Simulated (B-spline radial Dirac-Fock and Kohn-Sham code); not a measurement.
Calculated with a B-spline atomic structure program, using Dirac-Fock ΔSCF + Breit + QED. Free neutral atoms.

Problem. Order these X-ray lines by photon energy, lowest first.
A. Te Lβ7
B. Ti Kβ3
C. Ti Kα2
D. Pu Mα2
E. Sm Lβ7
F. Er Lβ3

Solution. D (3341.0 eV), A (4332.1 eV), C (4503.9 eV), B (4930.7 eV), E (6668.9 eV), F (7942.7 eV).
